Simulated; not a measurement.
## One elementary step

Start structure (C$_{2}$H$_{7}$AlO$_{2}$, closed shell), relaxed at PBE0-D4/def2-TZVP:

Al1  (-0.608, -0.577, 0.743)
C2  (0.340, 0.965, 0.034)
C3  (0.996, 0.774, -1.334)
H4  (1.734, -0.031, -1.319)
O5  (-1.348, -0.446, 2.266)
O6  (-0.665, -2.000, -0.182)
H7  (-0.368, 1.803, 0.005)
H8  (1.087, 1.265, 0.778)
H9  (1.507, 1.682, -1.669)
H10  (0.263, 0.510, -2.100)
H11  (-1.838, -1.135, 2.708)
H12  (-1.101, -2.810, 0.070)
(Å)

The step: C₂H₇AlO₂ ([CH3][CH2][Al]([OH])[OH]) → AlH₃O₂ ([OH][AlH][OH]) + C₂H₄ (C=C); bonds formed: Al1–H4; bonds broken: Al1–C2, C3–H4. Basis: def2-TZVPP and def2-QZVPP; cores frozen in the correlated methods. Extrapolation: Hartree–Fock as exp(−7.88 √X), correlation as X^−2.97. Energies below are by CCSD(T) at an estimated basis limit (MP2 extrapolated from triple and quadruple zeta, plus CCSD(T) − MP2 in triple zeta).

**Question.** What are the electronic barrier and the energy of the step, from the start structure to the end structure? (To be estimated.)

**Answer.** Computed: Barrier 46.28 kcal/mol; step energy 24.90 kcal/mol (uphill); reverse barrier, their difference, 21.38 kcal/mol. Barrier and step energy count from the start structure, the reverse barrier from the end structure.

The saddle point: One imaginary mode of 678i cm⁻¹.
```json
{"pair": "Al1–H4", "start (Å)": "3.17", "saddle (Å)": "1.67", "end (Å)": "1.58"}
{"pair": "Al1–C2", "start (Å)": "1.94", "saddle (Å)": "2.11", "end (Å)": "2.63"}
{"pair": "C3–H4", "start (Å)": "1.09", "saddle (Å)": "1.72", "end (Å)": "2.92"}
```

Zero-point energy (harmonic, PBE0-D4): ZPE is 57.77 kcal/mol at the start and 54.98 kcal/mol at the saddle, so the barrier goes from 46.28 to 43.50 kcal/mol.

No T1 diagnostic of these runs exceeds 0.015.

Such eliminations are a main way in which metal alkyl precursors decompose in metal-organic vapour deposition.

Labels in which every atom is bracketed show which atoms are joined, not bond orders.

For scale, one of the runs: CCSD(T)/def2-TZVPP, 264 basis functions, launched by `dft run in.yaml --threads 8 --pin off --events-out ev --progress --plain --max-ram 19148MiB`. Time: 100 s of wall clock on 8 CPU threads of an Arm Neoverse V1; the host was shared. Peak host memory: 6.6 GiB.
